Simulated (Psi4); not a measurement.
H$_{6}$Ga$_{2}$, singlet, at the geometry of the source list; Psi4 with B3LYP/6-31G*.

Input for Psi4:
```
memory 2 GB

molecule {
0 1
  Ga    1.31930000   -0.00000000    0.00000000
  Ga   -1.31930000   -0.00000000    0.00000000
  H     0.00000000    1.25700000   -0.00000000
  H     2.04980000    0.00000000    1.36690000
  H     2.04980000    0.00000000   -1.36690000
  H     0.00000000   -1.25700000   -0.00000000
  H    -2.04980000    0.00000000    1.36690000
  H    -2.04980000    0.00000000   -1.36690000
}

set basis 6-31g*

energy('b3lyp')
print_variables()
```

Output, abridged:

```
   => Loading Basis Set <=

    Name: 6-31G*
    Role: ORBITAL
    Keyword: BASIS

         ---------------------------------------------------------
                                   SCF
               by Justin Turney, Rob Parrish, Andy Simmonett
                          and Daniel G. A. Smith
                              RKS Reference
         ---------------------------------------------------------

  ==> Geometry <==

    Molecular point group: d2h
    Full point group: D2h

    Geometry (in Angstrom), charge = 0, multiplicity = 1:

       Center              X                  Y                   Z               Mass
    ------------   -----------------  -----------------  -----------------  -----------------
         GA           1.319300000000     0.000000000000     0.000000000000    68.925573500000
         GA          -1.319300000000    -0.000000000000     0.000000000000    68.925573500000
         H           -0.000000000000     1.257000000000     0.000000000000     1.007825032230
         H            2.049800000000     0.000000000000     1.366900000000     1.007825032230
         H            2.049800000000     0.000000000000    -1.366900000000     1.007825032230
         H            0.000000000000    -1.257000000000     0.000000000000     1.007825032230
         H           -2.049800000000    -0.000000000000     1.366900000000     1.007825032230
         H           -2.049800000000    -0.000000000000    -1.366900000000     1.007825032230

  Running in d2h symmetry.

  Rotational constants: A =      1.57298  B =      0.06482  C =      0.06376 [cm^-1]
  Rotational constants: A =  47156.89330  B =   1943.31534  C =   1911.36387 [MHz]
  Nuclear repulsion =  291.726939559027755

  Charge       = 0
  Multiplicity = 1
  Electrons    = 68
  Nalpha       = 34
  Nbeta        = 34

  ==> Algorithm <==

  SCF Algorithm Type is DF.
  DIIS enabled.
  MOM disabled.
  Fractional occupation disabled.
  Guess Type is SAD.
  Energy threshold   = 1.00e-06
  Density threshold  = 1.00e-06
  Integral threshold = 1.00e-12

  ==> Primary Basis <==

  Basis Set: 6-31G*
    Blend: 6-31G*
    Number of shells: 36
    Number of basis functions: 82
    Number of Cartesian functions: 82
    Spherical Harmonics?: false
    Max angular momentum: 2

  ==> DFT Potential <==

   => LibXC <=

    Version 7.1.2
    S. Lehtola, C. Steigemann, M. J. T. Oliveira, and M. A. L. Marques,  SoftwareX 7, 1–5 (2018) (10.1016/j.softx.2017.11.002)

   => Composite Functional: B3LYP <=

[...]
   @DF-RKS iter   7: -3852.63792608487711   -2.04833e-05   2.11382e-05 DIIS
   @DF-RKS iter   8: -3852.63792659475712   -5.09880e-07   1.07404e-06 DIIS
   @DF-RKS iter   9: -3852.63792659555656   -7.99446e-10   1.69635e-07 DIIS
  Energy and wave function converged.

  ==> Post-Iterations <==

   Electrons on quadrature grid:
      Ntotal   =   67.9999735574 ; deviation = -2.644e-05

    Orbital Energies [Eh]
    ---------------------

    Doubly Occupied:

[...]
       4B2g   -0.310579

    Virtual:

[...]
    Final Occupation by Irrep:
             Ag   B1g   B2g   B3g    Au   B1u   B2u   B3u
    DOCC [     9,    3,    4,    1,    1,    4,    4,    8 ]
    NA   [     9,    3,    4,    1,    1,    4,    4,    8 ]
    NB   [     9,    3,    4,    1,    1,    4,    4,    8 ]

  @DF-RKS Final Energy: -3852.63792659555656

   => Energetics <=

    Nuclear Repulsion Energy =            291.7269395590277554
    One-Electron Energy =               -5950.0811747820944220
    Two-Electron Energy =                1928.2064111290289929
    DFT Exchange-Correlation Energy =    -122.4901025015185638
    Empirical Dispersion Energy =           0.0000000000000000
    VV10 Nonlocal Energy =                  0.0000000000000000
    Total Energy =                      -3852.6379265955565643

Computation Completed

Properties will be evaluated at   0.000000,   0.000000,   0.000000 [a0]

Properties computed using the SCF density matrix

 Multipole Moments:

 ------------------------------------------------------------------------------------
     Multipole            Electronic (a.u.)      Nuclear  (a.u.)        Total (a.u.)
 ------------------------------------------------------------------------------------

 L = 1.  Multiply by 2.5417464519 to convert [e a0] to [Debye]
 Dipole X            :          0.0000000            0.0000000            0.0000000
 Dipole Y            :          0.0000000           -0.0000000           -0.0000000
 Dipole Z            :          0.0000000            0.0000000            0.0000000
 Magnitude           :                                                    0.0000000

 ------------------------------------------------------------------------------------

  Variable Map:
  ----------------------------------------------------------------------------
[...]
  Array Variable Map:
  ----------------------------------------------------------------------------
[...]
[...]
```
